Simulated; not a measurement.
Computed with HSE06/cc-pVTZ // B3LYP-D3(BJ)/def2-TZVP.

Input:
```yaml
crystal:
  periodic: [false, false, false]
  atoms:
    - { symbol: C, position_ang: [0.298388, 0.783024, 0.049496] }
    - { symbol: C, position_ang: [1.033543, -0.299633, -0.209206] }
    - { symbol: O, position_ang: [0.034322, -1.257896, -0.164667] }
    - { symbol: C, position_ang: [-0.890763, -0.141476, 0.129788] }
    - { symbol: H, position_ang: [0.46289, 1.839302, 0.155721] }
    - { symbol: H, position_ang: [2.057957, -0.574607, -0.413783] }
    - { symbol: H, position_ang: [-1.352247, -0.285604, 1.106551] }
    - { symbol: H, position_ang: [-1.644089, -0.063112, -0.653898] }
basis:
  gaussian: { orbitals: cc-pVTZ }
hamiltonian:
  xc: hse06
```

Output:

```
WARN dft: RAYON_NUM_THREADS=2 ignored (pool sized by the plan → 2); use --threads N
Functional definition: HSE06
926 factors; their error is unknown
85 factors; integrals over basis functions are off by at most 3.1e-7 eV
mean field evaluation 1: about -5211.4806 eV, gradient 4.8e1 eV
mean field evaluation 2: about -5209.3625 eV, gradient 5.6e1 eV
mean field evaluation 4: about -5216.5123 eV, gradient 4.6e0 eV
mean field evaluation 8: about -5216.5513 eV, gradient 3.6e-1 eV
mean field evaluation 16: about -5216.5514 eV, gradient 4.4e-5 eV
mean field -5216.55142571 eV, -191.7047289892 hartree, gradient 4.4e-5 eV, S^2 0.000000; 0 other end points of the search recorded, 0 dependent functions left out
reference -5216.55145481 eV, -191.7047300585 hartree; 15, 15 occupied and 161, 161 virtual orbitals, 926 factors
Total energy: -5216.55145481 eV, -191.7047300585 hartree
```
